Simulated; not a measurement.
Basis sets compared for `C[Si](C)(C)[Si](C)(C)[Si](C)(C)[Si](C)(C)[Si](C)(C)[Si](C)(C)C`. Charge 0, multiplicity 1. Geometry PBE-D4/def2-SVP. The program on 2 threads of AMD EPYC 7R13 on a shared host and a share (18 GiB) of an NVIDIA H100 80GB HBM3; times are rough, and most runs start from earlier orbitals.

Cartesian coordinates in Å:
```
C 0.997 -5.504 0.978
Si 0.068 -3.983 1.648
C -1.608 -3.852 0.763
C -0.224 -4.220 3.512
Si 1.406 -2.077 1.270
C 2.952 -2.222 2.388
C 1.978 -2.071 -0.551
Si 0.285 -0.075 1.830
C 1.568 1.198 2.453
C -0.929 -0.412 3.270
Si -0.953 0.897 0.066
C -2.184 -0.352 -0.689
C -1.965 2.305 0.876
Si 0.351 1.773 -1.703
C 0.558 0.462 -3.078
C 2.080 2.349 -1.134
Si -0.792 3.596 -2.675
C -2.566 3.075 -3.126
C 0.116 4.109 -4.267
C -0.844 5.093 -1.504
H 1.180 -5.415 -0.112
H 0.413 -6.434 1.149
H 1.980 -5.625 1.478
H -2.211 -4.770 0.929
H -2.196 -2.987 1.133
H -1.480 -3.726 -0.332
H 0.737 -4.306 4.059
H -0.806 -5.147 3.703
H -0.787 -3.369 3.946
H 3.513 -3.156 2.171
H 2.670 -2.237 3.460
H 3.640 -1.366 2.229
H 2.579 -2.977 -0.775
H 2.601 -1.182 -0.780
H 1.107 -2.062 -1.238
H 1.079 2.160 2.716
H 2.081 0.818 3.362
H 2.341 1.408 1.687
H -1.413 0.530 3.605
H -1.730 -1.118 2.968
H -0.400 -0.850 4.142
H -1.656 -1.216 -1.142
H -2.881 -0.746 0.081
H -2.791 0.132 -1.482
H -1.301 3.082 1.309
H -2.600 1.907 1.695
H -2.632 2.798 0.139
H -0.429 0.101 -3.434
H 1.093 0.898 -3.947
H 1.137 -0.415 -2.727
H 2.008 3.096 -0.318
H 2.634 2.814 -1.976
H 2.683 1.494 -0.761
H -2.562 2.204 -3.814
H -3.148 2.790 -2.226
H -3.107 3.903 -3.632
H 0.155 3.273 -4.996
H 1.160 4.418 -4.050
H -0.395 4.964 -4.759
H -1.349 5.954 -1.993
H 0.181 5.415 -1.227
H -1.392 4.862 -0.569
```

Single mean-field runs in def2-SVP, def2-TZVP are fitted with def2-universal-jkfit.

Binding counts from free atoms (C triplet, Si triplet, H doublet) in the same basis, without a counterpoise term.

```tsv
level	functions	energy (Eh)	HOMO (eV)	LUMO (eV)	binding per atom (eV)	wall time
PBE-D4/def2-SVP	514	-2293.3150	-5.15	-0.54	4.00	4.2 s
PBE0-D4/def2-SVP	514	-2293.6254	-6.19	0.17	3.97	4.7 s
```

(1) Estimate the rows for PBE-D4/def2-TZVP (with forces), PBE0-D4/def2-TZVP.

## Answers

(1) 
```csv
level,functions,energy (Eh),HOMO (eV),LUMO (eV),binding per atom (eV),wall time
PBE-D4/def2-TZVP (with forces),908,-2294.5377,-5.22,-0.84,3.98,9 s
PBE0-D4/def2-TZVP,908,-2294.8211,-6.21,-0.08,3.95,6 s
```
